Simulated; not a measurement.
Reactions of `BN(C)[SiH2]F`.

Computed with an electronic-structure code on PBE0-D4/def2-TZVP structures; ΔE is electronic, products minus reactants. CCSD(T)/CBS is the MP2 limit (def2-TZVPP, def2-QZVPP) plus CCSD(T) − MP2 in def2-TZVPP, frozen cores. This one scheme is used for every species. Functionals use def2-TZVPP. For As outer-core shells are correlated without core-valence functions, which leaves a few kJ/mol of doubt a bond. Scalar relativity is left out up to krypton. One conformer a species, not always the lowest.

```
                                                          reaction  PBE0-D4 (kJ/mol)  ωB97X-V (kJ/mol)
                      `BN(C)[SiH2]F` + HCl → `BN(C)[SiH2]Cl` + H–F                33                42
`BN(C)[SiH2]F` + `[BH2][AlH][OH]` → `B[O][AlH][BH2]` + `CN[SiH2]F`                -6                -8
                     `BN(C)[SiH2]F` + `NCF` → `FCN[SiH2]F` + `BNC`               -12               -11
                         `BN(C)[SiH2]F` + H₂S → `BS` + `CN[SiH2]F`                32                36
            `BN(C)[SiH2]F` + `OC[AsH2]` → `B[AsH]CO` + `CN[SiH2]F`               108               110
                     `BN(C)[SiH2]F` + `C=N` → `BN=C` + `CN[SiH2]F`                 5                16
                       `BN(C)[SiH2]F` + NH₃ → `BN(C)[SiH2]N` + H–F                84                92
           `BN(C)[SiH2]F` + `C[SiH2]N` → `C[SiH2]N[SiH2]F` + `BNC`               -33               -31
                 `BN(C)[SiH2]F` + SiH₄ → `BN(C)[SiH2][SiH3]` + H–F               130               150
                                     `BN(C)[SiH2]F` → `NC[SiH2]BF`               223               233
```

Q: Give the CCSD(T)/CBS values in the same order. (Best estimate.)

A: The calculation gave: 39, -3, -9, 39, 110, 20, 89, -30, 146, 243 kJ/mol.

Largest T1 diagnostic: 0.016, for `BN=C`.

Wall-clock times of runs on species here (2 to 15 atoms): PBE0-D4/def2-TZVPP single point (23 runs), 0.15 to 4.6 s each on 2 to 4 threads; CCSD(T)/def2-QZVPP single point (7 runs), 0.75 to 21 s each on 2 threads; CCSD(T)/def2-TZVPP single point (23 runs), 0.25 s to 18 min each on 2 to 4 threads, plus one NVIDIA H100 GPU for one of the runs; PBE0-D4/def2-TZVP vibrational analysis (18 runs), 1.2 s to 4.5 min each on 2 to 4 threads. They ran on various AMD EPYC, Arm Neoverse and Intel Xeon processors (where recorded). Some hosts and some GPUs were shared, and the program was a development build.
